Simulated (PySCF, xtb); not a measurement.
In(Cl)2(Me)(OH2) (CH5Cl2InO), SMILES O.[CH3][In]([Cl])[Cl] (of its parts, which are bonded in the computed structure), neutral, multiplicity 1.

xtb with GFN2-xTB at its own geometry gives an orbital gap of 3.81 eV and a dipole moment of 3.29 D.

Geometry: B3LYP-D3(BJ)/def2-SVP. The structure was generated by enumeration; whether it is a known compound was not checked. The def2 effective core potentials stand for the cores of In; spin–orbit coupling is left out.

**Question.** What does ωB97X/def2-TZVP (PySCF) give? (The exact figures need the calculation; the answer reports its results.)

**Answer.** gap 11.29 eV (levels -10.63 and 0.66 eV), dipole 3.03 D.
